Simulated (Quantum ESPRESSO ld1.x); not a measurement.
The numbers below are computed, except where a source is named.
All-electron atom: Md2+ in [Rn] 5f13 (the NIST ground configuration). Level of theory: Dirac Kohn-Sham, Slater X-alpha with alpha = 1, spin-unpolarised, spherical densities, point nucleus; open shells fill j = l - 1/2 first (ld1.x of Quantum ESPRESSO 7.5).

Normalised radial functions P(r) = r R(r) (large component), r in bohr:

r,5d3/2,6p1/2
0.000891,0.0001,0.0185
0.001037,0.0002,0.0209
0.001198,0.0002,0.0235
0.001384,0.0003,0.0264
0.001611,0.0004,0.0301
0.00186,0.0005,0.0341
0.002148,0.0007,0.0386
0.002501,0.0010,0.0442
0.002888,0.0013,0.0504
0.003336,0.0019,0.0574
0.003883,0.0026,0.0660
0.004485,0.0036,0.0754
0.005179,0.0050,0.0860
0.006029,0.0071,0.0986
0.006963,0.0099,0.1118
0.008042,0.0138,0.1263
0.009362,0.0196,0.1425
0.01081,0.0271,0.1582
0.01249,0.0375,0.1734
0.01454,0.0524,0.1877
0.01679,0.0715,0.1976
0.01939,0.0967,0.2020
0.02257,0.1315,0.1977
0.02607,0.1734,0.1822
0.0301,0.2249,0.1528
0.03505,0.2896,0.1047
0.04047,0.3589,0.0428
0.04674,0.4316,-0.0323
0.05441,0.5039,-0.1190
0.06284,0.5560,-0.1965
0.07258,0.5770,-0.2545
0.08449,0.5467,-0.2760
0.09758,0.4519,-0.2435
0.1127,0.2843,-0.1530
0.1312,0.0344,-0.0039
0.1515,-0.2454,0.1608
0.175,-0.5203,0.3050
0.2037,-0.7364,0.3808
0.2352,-0.8044,0.3401
0.2717,-0.6936,0.1810
0.3163,-0.3760,-0.0791
0.3653,0.0695,-0.3376
0.4218,0.5674,-0.5168
0.4911,1.0315,-0.5380
0.5672,1.3158,-0.3701
0.655,1.4005,-0.0529
0.7625,1.2869,0.3526
0.8806,1.0494,0.7015
1.017,0.7648,0.9381
1.184,0.4859,1.0287
1.367,0.2817,0.9738
1.579,0.1449,0.8221
1.838,0.0625,0.6132
2.123,0.0243,0.4169
2.452,0.0080,0.2538
2.854,0.0020,0.1318
3.297,0.0004,0.0617
3.807,0.0001,0.0249
4.432,0.0000,0.0079
5.119,0.0000,0.0022

5d3/2: eigenvalue -174.92 eV, 2 radial nodes at r = 0.134, 0.358 bohr, <r> = 0.706 bohr, 90 % of the charge inside 1.02 bohr. 6p1/2: eigenvalue -57.978 eV, 4 radial nodes at r = 0.0440, 0.132, 0.303, 0.669 bohr, <r> = 1.34 bohr, 90 % of the charge inside 1.93 bohr.

The run behind this took 1.7 s of wall time on one thread (processor not recorded).
